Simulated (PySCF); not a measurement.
**Electron correlation in Rh (rhodium, neutral)**

[Kr] 4d8 5p1, one real determinant (an excited configuration). Calculation: PySCF 2.14, in aug-cc-pVDZ-PP with ECP28MDF; scalar relativity through the core potential. Frozen: 4s2 4p6; 9 electrons correlated.

```
  level  correlation energy (mhartree)
   CCSD                        -190.39
    (T)                          -6.09
CCSD(T)                        -196.48
```

Diagnostics: T1 = 0.027, D1 = 0.1095, largest double amplitude 0.042.

The real determinant used has ⟨L²⟩ near 14 against 20 for a pure G term, so it mixes terms.

Cost of the coupled-cluster step: of the order of 5 core-seconds, for 9 correlated electrons.

The reference is one real determinant that mixes LS terms of this configuration.
